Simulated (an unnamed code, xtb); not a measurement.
Isomers of C4H3Cl2FO2 in order of energy

4 gas-phase structures of C4H3Cl2FO2, from a drawn sample of its isomers (lower ones may exist). Each was relaxed with GFN2-xTB; where two conformers were screened, the lower at r2SCAN-D4/def2-SVP//GFN2-xTB is listed:

A. `C=C(C(=O)O)C(F)(Cl)Cl`, a singlet
B. `O=C(O)[C@H](F)C=C(Cl)Cl`, a singlet
C. `O=C(O)/C=C/C(F)(Cl)Cl`, a singlet
D. `O=C1O[C@@H](C(Cl)Cl)[C@H]1F`, a singlet

Estimate their order in r2SCAN-D4/def2-SVP//GFN2-xTB energy at these geometries, lowest first.

Calculated order at r2SCAN-D4/def2-SVP//GFN2-xTB: C (0.0), A (3.2), B (8.7), D (15.4) kcal/mol.

Energies above the lowest of each column, in kcal/mol; the last columns are at r2SCAN-D4/def2-SVP geometries (a dash: not run or not comparable):

```json
{"structure": "C", "GFN2-xTB": "1.7", "HF/STO-3G": "18.7", "r2SCAN-D4/def2-SVP//GFN2-xTB": "0.0", "r2SCAN-D4/def2-SVP": "0.0", "CCSD(T)/def2-SVP + ΔMP2/def2-TZVPP": "0.0"}
{"structure": "A", "GFN2-xTB": "3.5", "HF/STO-3G": "21.3", "r2SCAN-D4/def2-SVP//GFN2-xTB": "3.2", "r2SCAN-D4/def2-SVP": "3.0", "CCSD(T)/def2-SVP + ΔMP2/def2-TZVPP": "2.9"}
{"structure": "B", "GFN2-xTB": "0.0", "HF/STO-3G": "29.1", "r2SCAN-D4/def2-SVP//GFN2-xTB": "8.7", "r2SCAN-D4/def2-SVP": "8.4", "CCSD(T)/def2-SVP + ΔMP2/def2-TZVPP": "5.8"}
{"structure": "D", "GFN2-xTB": "5.3", "HF/STO-3G": "0.0", "r2SCAN-D4/def2-SVP//GFN2-xTB": "15.4", "r2SCAN-D4/def2-SVP": "15.5", "CCSD(T)/def2-SVP + ΔMP2/def2-TZVPP": "–"}
```

CCSD(T)/def2-SVP + ΔMP2/def2-TZVPP puts C lowest of those it was run on; GFN2-xTB picks B, HF/STO-3G picks D. Flexible structures stand in one conformer each, not always the lowest. Frequencies (GFN2-xTB) were run for A, B, C alone. ΔMP2 is the change of the MP2 energy from the smaller to the larger basis.

Over these structures GFN2-xTB departs from r2SCAN-D4/def2-SVP//GFN2-xTB by 5.2 kcal/mol on average once a common shift is removed. The r2SCAN-D4/def2-SVP//GFN2-xTB energy: about 2.2 s on a shared host (unnamed code, xtb 6.7.1).

Hardware for the timed runs behind this: 4 threads of Arm Neoverse V1. The machines were shared with other jobs. The unnamed code was a development build.
